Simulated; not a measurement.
Results of a calculation; reference values are marked as such.
Numerical settings for the curium ion Cm26+, [Xe] 4f14 5d2. Level of theory: scalar-relativistic Kohn-Sham, r2SCAN, spin-polarised, spherical densities, finite nucleus; open shells are filled with parallel spins first (spin-orbit coupling, left out, can overturn this in heavy ions); meta-GGA in the generalised Kohn-Sham scheme; Fermi nuclear charge, rms radius 5.8153 fm (a radial shooting solver on a logarithmic mesh with Libxc functionals). The defaults (mesh step 0.008 in ln r, mesh end at 40 bohr or more with all orbitals vanishing there, Anderson mixing 0.5 over 9 steps, residual threshold near 1e-9 with the energy settled to 1e-9 hartree or 1e-11 of itself, here a cap of 100 iterations) give E = -30939.092 hartree and 5d at -701.77 eV in 12 iterations. Run on one thread of a shared host, so times are rough (Intel(R) Xeon(R) 6975P-C): 0.19 s of CPU time, 0.19 s wall, 12 iterations on 2189 mesh points. Changes against that run (0 stands for a change within the tolerance of the run):

setting                     iterations  converged  E (mhartree)  e(5d) (meV)  CPU (s)
mesh step in ln r 0.08               4         no      diverged            -     0.01
mesh step in ln r 0.005             12        yes             0            0     0.28
mesh step in ln r 0.12               4         no      diverged            -     0.01
mesh end (bohr) 1                   12        yes      +1.8e+04    +9.45e+04     0.16
mesh end (bohr) 400                 12        yes             0            0     0.19
residual threshold 1e-16           100         no             0     +0.00503     0.57
residual threshold 0.01             10        yes      -0.00201       -0.199     0.16
mixing 0.05                         14        yes             0      +0.0083     0.21
linear mixing, mixing 0.05         100         no         -12.2    -1.11e+03      1.5
linear mixing, mixing 0.8           14        yes             0     -0.00705     0.21
mixing history 3                    13        yes             0       +0.057      0.2
iteration cap 2                      2         no     +9.36e+04    -3.22e+05     0.04

Settings that end as converged yet miss the energy by more than 1 mhartree: mesh end (bohr) 1 (+18 hartree). A mesh that ends early acts as a hard wall.
